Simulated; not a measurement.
```yaml
crystal:
  periodic: [false, false, false]
  atoms:
    - {symbol: Cr, position_ang: [-0.268176, -1.087816, 0.934995]}
    - {symbol: Cr, position_ang: [-0.223714, 1.382241, 0.441063]}
    - {symbol: Cr, position_ang: [-0.044808, -0.297724, -1.427855]}
    - {symbol: S, position_ang: [0.830530, -2.194044, -0.655134]}
    - {symbol: S, position_ang: [-0.356439, 0.358720, 2.566500]}
    - {symbol: S, position_ang: [0.062607, 1.838623, -1.859558]}
basis:
  gaussian: {orbitals: def2-TZVPD, initial_orbitals: start.molden}
total_charge: -1
magnetization: {spin_polarized: true, initial_magnetization: 1}
hamiltonian: {xc: {name: wB97X-V}}
scf: {omitted_lower_state_checks: [starts]}
output: {orbitals: {seedname: orbitals}}
```

The file start.molden holds the orbitals of an earlier run on this structure, at another level or in another basis.

```sh
$ dft run in.yaml --threads 4 --pin off --events-out ev --progress --plain --max-ram 4787MiB
```

Q: Does this run fit into the memory that it is given?

A: No. It has 282 basis functions, and the program plans for 6 GiB where 5 GiB are given.

The wB97X-V/def2-TZVPD single point behind this (6 atoms in its input) lasted 3.5 s of wall time on 4 threads of Arm Neoverse V2. The host was shared with other jobs. The program was a development build.
